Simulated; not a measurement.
C6H18Cl3CrN2⁺, that is Cr(NMe3)2Cl3 with one electron fewer. Total charge 1; quintet. Geometry r2SCAN-D4/def2-SVP, that of the neutral quartet; atoms count from 1.

Cartesian coordinates in Å:
```
Cr -0.004 -0.005 -0.010
N 1.645 0.866 -1.131
C 1.424 2.326 -1.200
C 2.934 0.590 -0.458
C 1.714 0.320 -2.505
H 2.246 2.806 -1.762
H 1.387 2.736 -0.181
H 0.470 2.521 -1.709
H 2.932 1.040 0.542
H 3.063 -0.498 -0.364
H 3.762 1.011 -1.058
H 1.872 -0.765 -2.455
H 0.771 0.522 -3.029
H 2.554 0.795 -3.045
N -1.648 -0.857 1.133
C -2.534 0.251 1.548
C -2.426 -1.823 0.324
C -1.138 -1.562 2.330
H -3.400 -0.148 2.108
H -2.890 0.781 0.653
H -1.971 0.946 2.186
H -2.856 -1.312 -0.546
H -1.760 -2.624 -0.022
H -3.234 -2.252 0.946
H -0.467 -2.370 2.010
H -0.581 -0.859 2.962
H -1.986 -1.987 2.898
Cl -1.439 0.527 -1.694
Cl 0.719 1.082 1.869
Cl 0.843 -2.059 -0.342
```

Single mean-field runs in def2-TZVP are fitted with def2-universal-jkfit. At PBE0-D4/def2-TZVP a triplet of charge 1 lies 1.15 eV below the quintet at the same geometry.

(1) Estimate the Mulliken populations of the heavy atoms from the PBE0/def2-TZVP orbitals of the program.

(2) Where does the spin sit?

(3) And the Mayer bond orders between heavy atoms (over 0.3)?

Results:

(1) 
```
atom  charge (e)  spin (α − β)  d electrons
 Cr1        0.42          3.04         4.46
  N2       -0.12          0.12            –
  C3       -0.28          0.00            –
  C4       -0.27          0.00            –
  C5       -0.28          0.00            –
 N15       -0.12          0.12            –
 C16       -0.28          0.00            –
 C17       -0.28          0.00            –
 C18       -0.27          0.00            –
Cl28       -0.27          0.20            –
Cl29       -0.29          0.19            –
Cl30       -0.23          0.18            –
```
Mulliken values depend strongly on the basis.

(2) Summed by element: Cr 3.04, N 0.25, C 0.01, H 0.12, Cl 0.58, of 4 unpaired in all. Largest on single atoms: Cr1 3.04, Cl28 0.20, Cl29 0.19.

(3) Cr1–N2 0.56 (2.18 Å); Cr1–N15 0.56 (2.18 Å); Cr1–Cl28 0.94 (2.27 Å); Cr1–Cl29 0.94 (2.29 Å); Cr1–Cl30 0.98 (2.25 Å); N2–C3 0.90 (1.48 Å); N2–C4 0.91 (1.48 Å); N2–C5 0.91 (1.48 Å); N15–C16 0.90 (1.48 Å); N15–C17 0.91 (1.48 Å); N15–C18 0.91 (1.48 Å).
